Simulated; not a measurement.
Computed with an electronic-structure code on PBE0-D4/def2-TZVP structures; ΔE is electronic, products minus reactants. CCSD(T)/CBS is the MP2 limit (def2-TZVPP, def2-QZVPP) plus CCSD(T) − MP2 in def2-TZVPP, frozen cores. This one scheme is used for every species. DFT in def2-TZVPP. B3LYP here is the variant with VWN-RPA as its local correlation; programs differ in this. For Se outer-core shells are correlated without core-valence functions, which leaves a few kJ/mol of doubt a bond. Scalar relativity is left out up to krypton. Each species was taken in one conformer, which may not be the lowest.

Reaction (ligand exchange at a B–C bond): `B[CH2][AlH2]` + `CC[SeH]` → `B[Se]CC` + `[CH3][AlH2]`

```
             level  ΔE (kcal/mol)  difference from CCSD(T)/CBS
            PBE-D4          -14.5                          0.0
         r2SCAN-D4          -14.3                          0.2
           PBE0-D4          -13.9                          0.6
          B3LYP-D4          -13.8                          0.7
           ωB97M-V          -13.0                          1.5
            r2SCAN          -14.2                          0.3
             B3LYP          -13.5                          1.0
SCS-MP2/def2-TZVPP          -14.3                          0.2
CCSD(T)/def2-TZVPP          -14.4                          0.1
    MP2/def2-QZVPP          -15.0                         -0.5
       CCSD(T)/CBS          -14.5                            0
```

Largest T1 diagnostic among the species: 0.012.

In def2-TZVPP, CCSD(T) changes the Hartree–Fock value by −1.9 kcal/mol (the triples alone add −0.5 kcal/mol) and MP2 changes it by −2.4 kcal/mol.

CCSD(T)/CBS has its own doubt, a few kJ/mol and more with outer-core shells, so smaller differences from it don't rank the levels.

Wall-clock times of runs on species here (7 to 11 atoms): PBE-D4/def2-TZVPP single point (4 runs), 1.3 to 3.4 s each on 2 to 4 threads; r2SCAN-D4/def2-TZVPP single point (4 runs), 2.3 to 7 s each on 2 to 4 threads; PBE0-D4/def2-TZVP relaxation (4 runs), 4.3 s to 1.9 min each on 2 to 4 threads; CCSD(T)/def2-QZVPP single point, 6.2 min on 2 threads. The processor was Arm Neoverse V2 (where recorded). Some hosts were shared, and the program was a development build.
